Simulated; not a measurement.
Total energies of C12H24O18Sn6 (started as a model of: [RSn(O)(O2CR')]6, R = Me, R' = H) from the program at PBE0-D4/def2-SVP, gas phase (1 Eh = 27.2114 eV = 2625.5 kJ/mol). The reference geometry is relaxed at r2SCAN-D4/def2-SVP.

Cartesian coordinates in Å:
```
Sn 1.600 0.875 -1.734
O -0.139 1.849 -1.052
Sn -0.878 2.183 0.893
O -0.107 0.595 2.042
Sn 1.636 -0.570 1.828
O 2.046 -0.543 -0.239
O 0.107 -0.595 -2.043
Sn -1.636 0.570 -1.828
O -2.046 0.543 0.239
Sn -1.600 -0.875 1.734
O 0.139 -1.849 1.052
Sn 0.879 -2.183 -0.894
C 3.085 2.353 -1.348
O 1.080 1.678 -3.712
O -1.161 1.368 -3.817
C -0.044 1.725 -4.272
O 2.912 -0.314 -3.032
O 2.330 -2.443 -2.522
C 2.975 -1.564 -3.149
C 0.348 3.810 1.518
O -2.353 3.499 -0.062
O -2.955 2.327 -1.904
C -3.008 3.307 -1.118
O -2.330 2.443 2.522
O -2.911 0.314 3.032
C -2.975 1.564 3.150
C 3.121 0.758 2.583
O 1.161 -1.368 3.817
O -1.080 -1.678 3.711
C 0.044 -1.725 4.272
O 2.955 -2.327 1.903
O 2.353 -3.499 0.061
C 3.009 -3.307 1.116
C -3.120 -0.759 -2.582
C -3.086 -2.352 1.349
C -0.348 -3.809 -1.519
H 2.819 2.904 -0.434
H 4.056 1.854 -1.226
H 3.114 3.041 -2.203
H -0.053 2.138 -5.305
H 3.697 -1.943 -3.906
H -0.231 4.415 2.230
H 1.251 3.420 2.008
H 0.614 4.409 0.637
H -3.732 4.106 -1.390
H -3.697 1.943 3.907
H 2.681 1.360 3.389
H 3.949 0.148 2.971
H 3.483 1.403 1.771
H 0.052 -2.138 5.305
H 3.732 -4.107 1.389
H -2.683 -1.354 -3.396
H -3.473 -1.412 -1.771
H -3.954 -0.152 -2.960
H -2.812 -2.915 0.445
H -3.127 -3.030 2.212
H -4.054 -1.851 1.210
H 0.226 -4.407 -2.240
H -0.605 -4.415 -0.640
H -1.257 -3.418 -1.999
```

| state | geometry | energy (Eh) |
| --- | --- | --- |
| charge 0 singlet | reference | -3108.97073 |
| charge 1 doublet | reference | -3108.64649 |
| charge -1 doublet | reference | -3108.97221 |
| free Sn atom (triplet) | – | -214.25429 |
| free O atom (triplet) | – | -74.92490 |
| free C atom (triplet) | – | -37.76066 |
| free H atom (doublet) | – | -0.50029 |

In the def2 sets Sn takes a core potential; there is no spin–orbit coupling. Single mean-field runs in def2-SVP are fitted with def2-universal-jkfit.

(1) Work out the vertical ionisation energy to the doublet.

(2) Work out the vertical electron affinity, to the doublet.

(3) Give the fundamental gap IE − EA, the Mulliken electronegativity (IE + EA)/2 and the hardness (IE − EA)/2.

(4) What is the binding energy per atom against free atoms?

(1) E(charge 1 doublet) − E(charge 0 singlet) = -3108.64649 − (-3108.97073) = 0.32424 Eh = 8.82 eV. For comparison, −ε of the highest occupied level is 7.65 eV at this level, 1.17 eV less.

(2) E(charge 0 singlet) − E(charge -1 doublet) = -3108.97073 − (-3108.97221) = 0.00148 Eh = 0.04 eV; so near zero that its sign isn't settled. The basis lacks diffuse functions, which makes affinities too small.

(3) From the values in Eh: IE − EA = 0.32424 − 0.00148 = 0.32276 Eh = 8.78 eV; (IE + EA)/2 = 4.43 eV; (IE − EA)/2 = 4.39 eV. The HOMO–LUMO gap of the same run is 6.56 eV, 2.22 eV smaller than the fundamental gap.

(4) Atoms: 6 × (-214.25429) + 18 × (-74.92490) + 12 × (-37.76066) + 24 × (-0.50029) = -3099.30882 Eh. Binding: -3099.30882 − (-3108.97073) = 9.66191 Eh = 262.91 eV, or 4.38 eV for each of 60 atoms (no zero-point energy, no counterpoise term).

At PBE0-D4/def2-SVP the highest occupied level of the charge -1 doublet lies above zero (up to 1.11 eV). Energy differences put its binding near zero (0.04 eV; vertical, to the charge 0 singlet, at PBE0-D4/def2-SVP), which leaves it undecided.

Cost: 3 timed runs behind this (PBE0-D4/def2-SVP single point; inputs of 60 atoms) took 11 to 26 s of wall time each, on one NVIDIA H100 GPU, with 4 threads of AMD EPYC 7R13. Launch command: `dft run in.yaml --threads 4 --pin off --events-out ev --progress --plain --max-ram 66560MiB --backend cuda --devices 0, --max-vram 37GiB`. The hosts and some GPUs were shared with other jobs. The program was a development build.
